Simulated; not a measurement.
The iridium ion Ir14+, 63 electrons, occupied as [Kr] 4d10 4f14 5s1 5p(1/2: 2, 3/2: 0) (not the ground configuration). Calculated with a radial shooting solver on a logarithmic mesh with Libxc functionals: Dirac Kohn-Sham, relativistic LDA (MacDonald-Vosko exchange, VWN5 correlation), spin-unpolarised, spherical densities, finite nucleus; Fermi nuclear charge, rms radius 5.4032 fm.

Unscreened Slater integrals over Kohn-Sham orbitals (eV). Large and small components are both included. Empty in this configuration: 5p3/2.

F0(5p1/2,5p1/2): 25.781
F0(5p1/2,4f7/2): 30.931
G4(5p1/2,4f7/2): 3.7759
F0(5p1/2,4f5/2): 30.999
G2(5p1/2,4f5/2): 4.3454
F0(5p1/2,5s1/2): 26.369
G1(5p1/2,5s1/2): 18.363
F0(5p1/2,5p3/2): 24.989
G2(5p1/2,5p3/2): 13.332
F0(4f7/2,4f7/2): 48.210
F2(4f7/2,4f7/2): 24.075
F4(4f7/2,4f7/2): 15.355
F6(4f7/2,4f7/2): 11.121
F0(4f7/2,4f5/2): 48.492
F2(4f7/2,4f5/2): 24.200
F4(4f7/2,4f5/2): 15.432
G2(4f7/2,4f5/2): 24.085
G4(4f7/2,4f5/2): 15.363
G6(4f7/2,4f5/2): 11.126
F0(4f7/2,5s1/2): 32.084
G3(4f7/2,5s1/2): 4.5830
F0(4f7/2,5p3/2): 29.468
F2(4f7/2,5p3/2): 9.8063
G2(4f7/2,5p3/2): 3.6377
G4(4f7/2,5p3/2): 3.1854
F0(4f5/2,4f5/2): 48.779
F2(4f5/2,4f5/2): 24.332
F4(4f5/2,4f5/2): 15.515
F0(4f5/2,5s1/2): 32.158
G3(4f5/2,5s1/2): 4.4882
F0(4f5/2,5p3/2): 29.528
F2(4f5/2,5p3/2): 9.7220
G2(4f5/2,5p3/2): 3.5552
G4(4f5/2,5p3/2): 3.1232
F0(5s1/2,5s1/2): 27.014
F0(5s1/2,5p3/2): 25.503
G1(5s1/2,5p3/2): 17.028
F0(5p3/2,5p3/2): 24.297
F2(5p3/2,5p3/2): 13.247

Timing: the calculation behind this took 0.15 s of wall time on one thread (processor not recorded).
